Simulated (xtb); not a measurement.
N, charge +1, triplet; GFN2-xTB (xtb).

This input is right and runs as meant.

xtb was given this input:
```
$ xtb mol.xyz --gfn 2 --chrg 1 --uhf 2 --json

# file mol.xyz
1

N      0.00000000     0.00000000     0.00000000
```

It converges to -1.91098 Eh.

Edit:
```diff
 # file mol.xyz
-1
+2
```

Question: What does the program do after this edit?

Answer: The first line of the XYZ file counts one atom too many. The program stops before any SCF cycle: `-1- Error: Atom number missmatch in xyz file`.

Edit:
```diff
-$ xtb mol.xyz --gfn 2 --chrg 1 --uhf 2 --json
+$ xtb mol.xyz --gfn 2 --uhf 2 --json
+# file .CHRG
+2
+
```

Question: What happens when this is run?

Answer: A .CHRG file left from another job sets the charge, as no --chrg was typed. The run ends without an error, but with the wrong result: -0.79504 Eh against -1.91098 Eh for the correct input (700.3 kcal/mol).
